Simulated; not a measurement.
Ideal-gas functions of CH₂AlBF₂, SMILES `F[CH]1[BH][Al]1[F]` at 500 K and 1 bar, from a frequency run at PBE0-D4/def2-TZVP.

Molar mass 89.82 g/mol, point group Cs (symmetry number 1), electronic degeneracy 1, moments of inertia 40.406, 277.422, 317.828 u Å². Harmonic wavenumbers (cm⁻¹, unscaled): 60, 121, 178, 194, 390, 606, 656, 819, 820, 908, 1045, 1335, 1474, 2738, 2968.

Use S(trans) = R[1.5 ln M + 2.5 ln T − 1.1517]; rotational temperatures θ = 24.2544 K / I; S(rot) = R[ln(√π/σ · √(T³/θAθBθC)) + 1.5]; for each mode x = 1.438777 ν̃/T, S = R[x/(eˣ − 1) − ln(1 − e⁻ˣ)] and H = RT x/(eˣ − 1); 1 cm⁻¹ = 0.0119627 kJ/mol; R = 8.31446 J/(mol·K).

By hand: the entropy, in J/(mol·K).

Translation 175.7. Rotation: θ = 0.6003, 0.0874, 0.0763 K, giving 117.7. Vibration, mode by mode: 22.93, 17.13, 13.97, 13.27, 7.78, 4.67, 4.17, 2.88, 2.87, 2.35, 1.72, 0.88, 0.64, 0.03, 0.02, in all 95.3. Electronic 0.0. Sum 388.7 J/(mol·K).

By hand: H − E and G − E in kJ/mol, counted from the electronic energy.

Zero-point energy ½ × 14312 × 0.0119627 = 85.6; thermal vibration 22.9; translation, rotation and pV give 4 RT = 16.6. H − E = 125.1 kJ/mol, and G − E = 125.1 − 500 × 388.7/1000 = -69.2 kJ/mol.

Vibration gives 25 % of the entropy, 40.1 J/(mol·K) of it from the modes under 150 cm⁻¹: soft modes count most, and the harmonic formula is weakest for them.

Wall-clock times of runs on this molecule (7 atoms): PBE0-D4/def2-TZVP relaxation, 41 s; PBE0-D4/def2-TZVP vibrational analysis, 1.7 min. They ran on 2 threads of Arm Neoverse V2. The hosts were shared, and the program was a development build.
